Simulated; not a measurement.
Consider the redistribution: `O=C=[N][SnH2][Cl]` + `[F][SnH]([F])[I]` → `[Cl][SnH2][I]` + `O=C=[N][SnH]([F])[F]`.

Computed with an electronic-structure code on PBE0-D4/def2-TZVP structures; ΔE is electronic, products minus reactants. CCSD(T)/CBS adds triple-zeta CCSD(T) − MP2 to the extrapolated MP2 energy (def2 sets, frozen cores). Functionals use def2-TZVPP. B3LYP here is the variant with VWN-RPA as its local correlation; programs differ in this. HSE06 is defined as in plane-wave codes. def2 core potentials past Kr. For I, Sn outer-core shells are correlated without core-valence functions, which leaves a few kJ/mol of doubt a bond. Each species was taken in one conformer, which may not be the lowest.

```json
{"level": "revPBE-D4", "ΔE (kcal/mol)": "0.7", "difference from CCSD(T)/CBS": "0.8"}
{"level": "BLYP-D4", "ΔE (kcal/mol)": "0.9", "difference from CCSD(T)/CBS": "1.0"}
{"level": "B97M-V", "ΔE (kcal/mol)": "0.5", "difference from CCSD(T)/CBS": "0.6"}
{"level": "PBE0-D4", "ΔE (kcal/mol)": "0.1", "difference from CCSD(T)/CBS": "0.2"}
{"level": "B3LYP-D4", "ΔE (kcal/mol)": "0.5", "difference from CCSD(T)/CBS": "0.6"}
{"level": "r2SCANh-D4", "ΔE (kcal/mol)": "0.2", "difference from CCSD(T)/CBS": "0.3"}
{"level": "r2SCAN0-D4", "ΔE (kcal/mol)": "0.0", "difference from CCSD(T)/CBS": "0.1"}
{"level": "HSE06-D4", "ΔE (kcal/mol)": "0.1", "difference from CCSD(T)/CBS": "0.2"}
{"level": "BHLYP-D4", "ΔE (kcal/mol)": "0.0", "difference from CCSD(T)/CBS": "0.1"}
{"level": "CAM-B3LYP-D4", "ΔE (kcal/mol)": "0.4", "difference from CCSD(T)/CBS": "0.5"}
{"level": "ωB97X-V", "ΔE (kcal/mol)": "0.1", "difference from CCSD(T)/CBS": "0.2"}
{"level": "ωB97M-V", "ΔE (kcal/mol)": "0.0", "difference from CCSD(T)/CBS": "0.1"}
{"level": "B2PLYP", "ΔE (kcal/mol)": "0.2", "difference from CCSD(T)/CBS": "0.3"}
{"level": "PBE-QIDH", "ΔE (kcal/mol)": "-0.3", "difference from CCSD(T)/CBS": "-0.2"}
{"level": "PBE", "ΔE (kcal/mol)": "0.5", "difference from CCSD(T)/CBS": "0.6"}
{"level": "BLYP", "ΔE (kcal/mol)": "0.8", "difference from CCSD(T)/CBS": "0.9"}
{"level": "r2SCAN", "ΔE (kcal/mol)": "0.4", "difference from CCSD(T)/CBS": "0.5"}
{"level": "PBE0", "ΔE (kcal/mol)": "0.0", "difference from CCSD(T)/CBS": "0.1"}
{"level": "B3LYP", "ΔE (kcal/mol)": "0.5", "difference from CCSD(T)/CBS": "0.6"}
{"level": "r2SCANh", "ΔE (kcal/mol)": "0.2", "difference from CCSD(T)/CBS": "0.3"}
{"level": "r2SCAN0", "ΔE (kcal/mol)": "0.0", "difference from CCSD(T)/CBS": "0.1"}
{"level": "HSE06", "ΔE (kcal/mol)": "0.0", "difference from CCSD(T)/CBS": "0.1"}
{"level": "BHLYP", "ΔE (kcal/mol)": "0.0", "difference from CCSD(T)/CBS": "0.1"}
{"level": "CAM-B3LYP", "ΔE (kcal/mol)": "0.4", "difference from CCSD(T)/CBS": "0.5"}
{"level": "LC-ωPBE", "ΔE (kcal/mol)": "0.0", "difference from CCSD(T)/CBS": "0.1"}
{"level": "RPA@PBE/def2-TZVPP", "ΔE (kcal/mol)": "0.2", "difference from CCSD(T)/CBS": "0.3"}
{"level": "HF/def2-SVP", "ΔE (kcal/mol)": "-0.9", "difference from CCSD(T)/CBS": "-0.8"}
{"level": "MP2/def2-SVP", "ΔE (kcal/mol)": "-0.6", "difference from CCSD(T)/CBS": "-0.5"}
{"level": "CCSD/def2-SVP", "ΔE (kcal/mol)": "-0.5", "difference from CCSD(T)/CBS": "-0.4"}
{"level": "CCSD(T)/def2-SVP", "ΔE (kcal/mol)": "-0.3", "difference from CCSD(T)/CBS": "-0.2"}
{"level": "HF/def2-TZVPP", "ΔE (kcal/mol)": "-0.8", "difference from CCSD(T)/CBS": "-0.7"}
{"level": "MP2/def2-TZVPP", "ΔE (kcal/mol)": "-0.2", "difference from CCSD(T)/CBS": "-0.1"}
{"level": "CCSD/def2-TZVPP", "ΔE (kcal/mol)": "-0.2", "difference from CCSD(T)/CBS": "-0.1"}
{"level": "CCSD(T)/def2-TZVPP", "ΔE (kcal/mol)": "-0.1", "difference from CCSD(T)/CBS": "0.0"}
{"level": "HF/def2-QZVPP", "ΔE (kcal/mol)": "-0.7", "difference from CCSD(T)/CBS": "-0.6"}
{"level": "MP2/def2-QZVPP", "ΔE (kcal/mol)": "-0.2", "difference from CCSD(T)/CBS": "-0.1"}
{"level": "SCS-MP2/def2-QZVPP", "ΔE (kcal/mol)": "-0.1", "difference from CCSD(T)/CBS": "0.0"}
{"level": "HF/CBS(def2)", "ΔE (kcal/mol)": "-0.7", "difference from CCSD(T)/CBS": "-0.6"}
{"level": "MP2/CBS(def2)", "ΔE (kcal/mol)": "-0.2", "difference from CCSD(T)/CBS": "-0.1"}
{"level": "CCSD/CBS(def2)", "ΔE (kcal/mol)": "-0.2", "difference from CCSD(T)/CBS": "-0.1"}
{"level": "CCSD(T)/CBS", "ΔE (kcal/mol)": "-0.1", "difference from CCSD(T)/CBS": "0"}
```

Largest T1 diagnostic among the species: 0.016.

From BLYP to BHLYP (50 % exact exchange), in def2-TZVPP and without D4, ΔE moves by −0.8 kcal/mol. Leaving LDA and LC-ωPBE aside and taking each functional with its dispersion term where it has one, the values spread over 1.2 kcal/mol, from PBE-QIDH to BLYP-D4.

CCSD(T)/CBS has its own doubt, a few kJ/mol and more with outer-core shells, so smaller differences from it don't rank the levels.

Wall times of runs on species here (5 to 7 atoms): revPBE-D4/def2-TZVPP single point (4 runs), 0.65 to 2.2 s each on 2 to 4 threads; LC-wPBE/def2-TZVPP single point (2 runs), 2.2 to 3.2 s each on 2 threads; B3LYP-D4/def2-TZVPP single point (4 runs), 1.4 to 5.5 s each on 2 to 4 threads; r2SCAN0-D4/def2-TZVPP single point (4 runs), 1.4 to 6 s each on 2 to 4 threads; B97M-V/def2-TZVPP single point (4 runs), 1.8 to 8 s each on 2 to 4 threads; PBE0-D4/def2-TZVP vibrational analysis (4 runs), 39 to 81 s each on 2 to 4 threads, plus one NVIDIA H100 GPU for one of the runs. The processor was AMD EPYC 7R13 (where recorded). Some hosts and some GPUs were shared, and the program was a development build.
